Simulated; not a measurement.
All-electron atom: Db IX in [Rn] 5f10 7f1 (not the ground configuration).

Method: scalar-relativistic Kohn-Sham, r2SCAN, spin-polarised, spherical densities, finite nucleus; open shells are filled with parallel spins first (spin-orbit coupling, left out, can overturn this in heavy ions); meta-GGA in the generalised Kohn-Sham scheme; Fermi nuclear charge, rms radius 5.96 fm (estimated from 0.836 A^(1/3) + 0.57 fm); computed with a radial shooting solver on a logarithmic mesh with Libxc functionals.

Energy parts (eV):
| part | energy |
|---|---|
| total | -1073015.78 |
| kinetic | 1350869.92 |
| electron-nucleus | -2784156.47 |
| Hartree | 376527.50 |
| exchange-correlation | -16256.73 |

Orbitals (lengths in bohr, moments of r in powers of bohr; <r^-3> diverges for s and p1/2):
1s down: occ. 1; eigenvalue (eV) -161937.9; <r^2> 0.0001756; <r> 0.01105; <r^4> 9.321e-08
1s up: occ. 1; eigenvalue (eV) -161937.9; <r^2> 0.0001756; <r> 0.01105; <r^4> 9.321e-08
2s up: occ. 1; eigenvalue (eV) -32117.93; <r^2> 0.002574; <r> 0.04634; <r^4> 0.00001185
2s down: occ. 1; eigenvalue (eV) -32117.91; <r^2> 0.002574; <r> 0.04634; <r^4> 0.00001185
2p up: occ. 3; eigenvalue (eV) -25200.06; <r^2> 0.002515; <r^-3> 85410; <r> 0.04520; <r^4> 0.00001277
2p down: occ. 3; eigenvalue (eV) -25200.03; <r^2> 0.002515; <r^-3> 85410; <r> 0.04520; <r^4> 0.00001277
3s up: occ. 1; eigenvalue (eV) -8568.510; <r^2> 0.01659; <r> 0.1202; <r^4> 0.0004174
3s down: occ. 1; eigenvalue (eV) -8567.215; <r^2> 0.01658; <r> 0.1202; <r^4> 0.0004173
3p up: occ. 3; eigenvalue (eV) -6697.911; <r^2> 0.01900; <r^-3> 21900; <r> 0.1278; <r^4> 0.0005657
3p down: occ. 3; eigenvalue (eV) -6696.487; <r^2> 0.01900; <r^-3> 21900; <r> 0.1278; <r^4> 0.0005656
3d up: occ. 5; eigenvalue (eV) -5397.640; <r^2> 0.01608; <r^-3> 2101; <r> 0.1173; <r^4> 0.0004489
3d down: occ. 5; eigenvalue (eV) -5396.534; <r^2> 0.01608; <r^-3> 2101; <r> 0.1173; <r^4> 0.0004487
4s up: occ. 1; eigenvalue (eV) -2463.834; <r^2> 0.07455; <r> 0.2570; <r^4> 0.007915
4s down: occ. 1; eigenvalue (eV) -2463.262; <r^2> 0.07458; <r> 0.2571; <r^4> 0.007920
4p up: occ. 3; eigenvalue (eV) -1854.864; <r^2> 0.09097; <r^-3> 6178; <r> 0.2831; <r^4> 0.01198
4p down: occ. 3; eigenvalue (eV) -1854.557; <r^2> 0.09098; <r^-3> 6173; <r> 0.2831; <r^4> 0.01198
4d up: occ. 5; eigenvalue (eV) -1356.941; <r^2> 0.09823; <r^-3> 554.4; <r> 0.2924; <r^4> 0.01465
4d down: occ. 5; eigenvalue (eV) -1356.504; <r^2> 0.09820; <r^-3> 554.0; <r> 0.2924; <r^4> 0.01463
4f up: occ. 7; eigenvalue (eV) -871.3571; <r^2> 0.09093; <r^-3> 129.0; <r> 0.2804; <r^4> 0.01411
4f down: occ. 7; eigenvalue (eV) -870.3079; <r^2> 0.09089; <r^-3> 128.9; <r> 0.2804; <r^4> 0.01407
5s up: occ. 1; eigenvalue (eV) -700.5669; <r^2> 0.2976; <r> 0.5162; <r^4> 0.1228
5s down: occ. 1; eigenvalue (eV) -697.3187; <r^2> 0.2964; <r> 0.5151; <r^4> 0.1219
5p up: occ. 3; eigenvalue (eV) -502.7225; <r^2> 0.3862; <r^-3> 1658; <r> 0.5871; <r^4> 0.2098
5p down: occ. 3; eigenvalue (eV) -498.4212; <r^2> 0.3851; <r^-3> 1671; <r> 0.5860; <r^4> 0.2089
5d up: occ. 5; eigenvalue (eV) -325.5452; <r^2> 0.4999; <r^-3> 130.7; <r> 0.6648; <r^4> 0.3658
5d down: occ. 5; eigenvalue (eV) -320.8098; <r^2> 0.5000; <r^-3> 131.3; <r> 0.6645; <r^4> 0.3674
6s up: occ. 1; eigenvalue (eV) -212.3710; <r^2> 1.221; <r> 1.048; <r^4> 2.052
6s down: occ. 1; eigenvalue (eV) -209.4994; <r^2> 1.238; <r> 1.056; <r^4> 2.114
5f up: occ. 7; eigenvalue (eV) -159.1363; <r^2> 0.7664; <r^-3> 21.32; <r> 0.8137; <r^4> 0.9589
6p up: occ. 3; eigenvalue (eV) -155.7875; <r^2> 1.715; <r^-3> 371.1; <r> 1.243; <r^4> 4.066
5f down: occ. 3; eigenvalue (eV) -154.6643; <r^2> 0.7776; <r^-3> 21.18; <r> 0.8187; <r^4> 0.9958
6p down: occ. 3; eigenvalue (eV) -153.9382; <r^2> 1.736; <r^-3> 361.9; <r> 1.251; <r^4> 4.166
7f up: occ. 1; eigenvalue (eV) -39.0196; <r^2> 16.52; <r^-3> 1.453; <r> 3.836; <r^4> 368.7

The highest occupied level is 7f up at -39.020 eV. The spin density at the nucleus is -24.4 e/bohr^3 (1s 0.2, 2s -4.7, 3s -76.1, 4s 95.6, 5s -216.5, 6s 177.2). Spin moment in Bohr magnetons: 5. The electron density at the nucleus is 2.136e+07 e/bohr^3 (large components only). Summed over all electrons, <r^2> = 48.21 bohr^2, which gives a Langevin (diamagnetic) susceptibility term of -38.2 x 10^-6 cm^3/mol.

Time and hardware: the calculation behind this took 0.41 s on one thread (processor not recorded).
